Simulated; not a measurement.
Reactions of C$_{2}$H$_{7}$NZn (`C[CH2][Zn][NH2]`).

Computed with an electronic-structure code on PBE0-D4/def2-TZVP structures; ΔE is electronic, products minus reactants. CCSD(T)/CBS adds triple-zeta CCSD(T) − MP2 to the extrapolated MP2 energy (def2 sets, frozen cores). This one scheme is used for every species. Functionals use def2-TZVPP. Elements past krypton have def2 core potentials. For Br, Ga, Hf, Se outer-core shells are correlated without core-valence functions, which leaves a few kJ/mol of doubt a bond. Scalar relativity is left out up to krypton. One conformer a species, not always the lowest. Close contacts that the SMILES don't draw, and that count in the energies: H···Hf 2.67 Å in `CC[Se][Hf]([Cl])([Cl])[Cl]`.

```
                                                                                     reaction  CCSD(T)/CBS(def2) (kJ/mol)
                                `C[CH2][Zn][NH2]` + `CB(S)Br` → `CSB(C)Br` + `[CH3][Zn][NH2]`                         -20
                                    `C[CH2][Zn][NH2]` + `C[SiH3]` → `C[SiH2][Zn][NH2]` + `CC`                         -51
                                        `C[CH2][Zn][NH2]` + `C=O` → `[NH2][Zn][CH2]C=O` + CH₄                         -76
         `C[CH2][Zn][NH2]` + `[NH2][Ga]([Cl])[Cl]` → `C[NH][Ga]([Cl])[Cl]` + `[CH3][Zn][NH2]`                           ?
`C[CH2][Zn][NH2]` + `[Cl][Hf]([Cl])([Cl])[SeH]` → `CC[Se][Hf]([Cl])([Cl])[Cl]` + `[NH2][ZnH]`                           8
                                 `C[CH2][Zn][NH2]` + `C[SiH2]O` → `CCO[SiH2]C` + `[NH2][ZnH]`                          53
                            `C[CH2][Zn][NH2]` + `B[SiH2]CS` → `[BH2][Zn][NH2]` + `CC[SiH2]CS`                           ?
```

Fill in the missing values. (An estimate is asked.)

The program gave: `C[CH2][Zn][NH2]` + `[NH2][Ga]([Cl])[Cl]` → `C[NH][Ga]([Cl])[Cl]` + `[CH3][Zn][NH2]`: +19.2 kJ/mol; `C[CH2][Zn][NH2]` + `B[SiH2]CS` → `[BH2][Zn][NH2]` + `CC[SiH2]CS`: -32.4 kJ/mol.

Largest T1 diagnostic: 0.016, for `[NH2][Zn][CH2]C=O`.

Wall times of runs on species here (4 to 15 atoms): PBE0-D4/def2-TZVPP single point (20 runs), 0.25 to 7.5 s each on 2 to 4 threads, plus one NVIDIA H100 GPU for 3 of the runs; PBE0-D4/def2-TZVP vibrational analysis (16 runs), 1.7 s to 4.9 min each on 2 to 4 threads, plus one NVIDIA H100 GPU for 2 of the runs. They ran on various AMD EPYC, Arm Neoverse and Intel Xeon processors (where recorded). Some hosts and some GPUs were shared, so the times are rough. The program was a development build.
